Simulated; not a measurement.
A set of 12 reactions (ligand exchange), with CCSD(T)/CBS values in kJ/mol:

| reaction | ΔE |
| --- | --- |
| `CO[SiH2]F` + H₂Te → `F[SiH2][TeH]` + CH₃OH | 52.8 |
| `[SiH3][O][GeH2][O][SiH3]` + `CNCF` → `CN([SiH3])CF` + `[OH][GeH2][O][SiH3]` | 60.3 |
| `NB(F)Cl` + HCl → `FB(Cl)Cl` + NH₃ | 43.2 |
| `[AlH2][SiH2]P` + `O[SiH2]F` → `F[SiH2]OP` + `[AlH2][SiH3]` | 38.6 |
| `N[SiH]([SiH3])[SnH3]` + `CC#CS` → `CC#CS[SiH3]` + `N[SiH2][SnH3]` | -56.3 |
| `[SiH3][NH][GaH][SiH3]` + `CNC` → `CN(C)[SiH3]` + `[NH2][GaH][SiH3]` | 11.0 |
| `OBC(F)[SiH3]` + `OBF` → `OBOBF` + `FC[SiH3]` | -100.1 |
| `[Cl][GeH2][SiH2]Br` + `OCF` → `FCO[SiH2]Br` + `[Cl][GeH3]` | -80.1 |
| `CN(C)B(F)F` + H₂S → `FB(F)S` + `CNC` | 65.7 |
| `O[CH2][SnH2][SH]` + PH₃ → `[PH2][SnH2][SH]` + CH₃OH | -61.1 |
| `[SiH3][SiH2][GeH3]` + `O[SiH2]F` → `F[SiH2]O[SiH2][SiH3]` + GeH₄ | -71.2 |
| `B/C=C/B` + `N#CO` → `BOC#N` + `BC=C` | -114.9 |

Computed with an electronic-structure code on PBE0-D4/def2-TZVP structures; ΔE is electronic, products minus reactants. CBS: MP2 limit from def2 TZ/QZ plus the TZ coupled-cluster correction, frozen cores. This one scheme is used for every species. DFT in def2-TZVPP. B3LYP here is the variant with VWN-RPA as its local correlation; programs differ in this. Elements past krypton have def2 core potentials. For Br, Ga, Ge, Sn, Te outer-core shells are correlated without core-valence functions, which leaves a few kJ/mol of doubt a bond. Scalar relativity is left out up to krypton. Each species was taken in one conformer, which may not be the lowest.

Give the mean, mean absolute and largest difference (level minus CCSD(T)/CBS, kJ/mol) for: PBE-D4, PBE0-D4, B3LYP-D4, ωB97X-V, r2SCAN, HF/def2-TZVPP, MP2/def2-TZVPP, CCSD/def2-TZVPP, CCSD(T)/def2-TZVPP, HF/def2-QZVPP, MP2/def2-QZVPP, SCS-MP2/def2-QZVPP, HF/CBS(def2), CCSD/CBS(def2). (An estimate is asked.)

The program gave:
| level | mean | mean absolute | largest |
| --- | --- | --- | --- |
| PBE-D4 | 3.6 | 10.0 | 20.0 |
| PBE0-D4 | 2.7 | 6.5 | 14.0 |
| B3LYP-D4 | -0.4 | 2.4 | -7.0 |
| ωB97X-V | -0.5 | 2.1 | -6.4 |
| r2SCAN | 0.5 | 2.2 | -6.2 |
| HF/def2-TZVPP | -6.1 | 15.3 | -27.0 |
| MP2/def2-TZVPP | -1.6 | 2.5 | -9.2 |
| CCSD/def2-TZVPP | 0.3 | 3.0 | 10.2 |
| CCSD(T)/def2-TZVPP | 0.7 | 1.7 | 7.7 |
| HF/def2-QZVPP | -6.9 | 16.5 | -30.4 |
| MP2/def2-QZVPP | -2.3 | 2.6 | -9.9 |
| SCS-MP2/def2-QZVPP | -3.2 | 4.5 | -10.2 |
| HF/CBS(def2) | -7.0 | 16.7 | -30.9 |
| CCSD/CBS(def2) | -0.5 | 2.2 | -3.6 |

The largest T1 diagnostic in the set is 0.016, for `BOC#N` (customary mark 0.02).

CCSD(T)/CBS is a level of theory with its own doubt, and the functionals carry their triple-zeta basis error, so these figures describe this set and don't rank the functionals.

Wall-clock times of runs on species here (2 to 13 atoms): PBE-D4/def2-TZVPP single point (45 runs), 0.2 to 4 s each; B3LYP-D4/def2-TZVPP single point (45 runs), 0.25 to 7 s each; wB97X-V/def2-TZVPP single point (45 runs), 0.45 to 13 s each; MP2/def2-QZVPP single point (33 runs), 4.3 to 33 s each; PBE0-D4/def2-TZVP relaxation (45 runs), 0.6 to 98 s each; PBE0-D4/def2-TZVP vibrational analysis (37 runs), 1.5 s to 3.2 min each. They ran on 2 to 8 threads of various AMD EPYC, Arm Neoverse and Intel Xeon processors (where recorded). Some hosts were shared, and the program was a development build.
